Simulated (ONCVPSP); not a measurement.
**Ac: ONCV pseudisation with PBEsol, scalar-relativistic reference atom.**

ONCVPSP 4.0.1 input, shortened (lines: element, Z, core and valence counts, functional; n l f; lmax; l rc ep ncon nbas qcut; lloc lpopt rc5 dvloc0; l nproj debl; icmod fcfact rcfact), PBEsol, scalar-relativistic:

```
  Ac 89.00   13    4  -116133      upf
    1    0    2.00
    2    0    2.00
    2    1    6.00
    3    0    2.00
    3    1    6.00
    3    2   10.00
    4    0    2.00
    4    1    6.00
    4    2   10.00
    4    3   14.00
    5    0    2.00
    5    1    6.00
    5    2   10.00
    6    0    2.00
    6    1    6.00
    6    2    1.00
    7    0    2.00
    3
    0    2.80    0.00    5    8    3.80
    1    2.05    0.00    3    8    4.60
    2    4.00    0.00    4    8    3.70
    3    4.00    0.17    4    7    2.50
    4    3    1.90    6.00
    0    2    3.70
    1    1    3.60
    2    2    3.90
    3    2    1.00
    3    5.00    1.25
```

In the f channel the program set the typed energies aside and used 0.000, 1.000 Ha.

All-electron outer shells of the reference configuration (PBEsol, scalar-relativistic, ld1.x):

```
shell  level (eV)  outermost node (bohr)  outermost maximum (bohr)
   5d      -80.10                   0.45                      0.86
   6s      -40.65                   0.83                      1.45
   6p      -20.14                   0.95                      1.75
   7s       -3.97                   1.90                      3.76
   6d       -2.27                   1.17                      2.65
```

Problem. Does the generator finish with these settings?

Solution. Yes, a potential is produced and its reference levels are reproduced.

Problem. Estimate the cutoffs (Ha) at which the residual kinetic energy of the hardest occupied pseudo-wave falls to 1 and 0.1 mHa per electron.

Solution. 9.2 Ha and 24 Ha.

Problem. What does a ghost test show?

Solution. No bound ghost flagged; GHOST(+) flags only above 600 eV.

Problem. Which valence shell sets the plane-wave cutoff?

Solution. 6p: 9 Ha for 1 mHa per electron, against 7 Ha for 6s.

Its largest configuration-test error is -30 meV (6s2 6p6 6d1 7s0). 1 of 4 tests not solved or not reliable.

Run time: the ONCVPSP run behind this needed 6.5 s on one thread (processor not recorded).
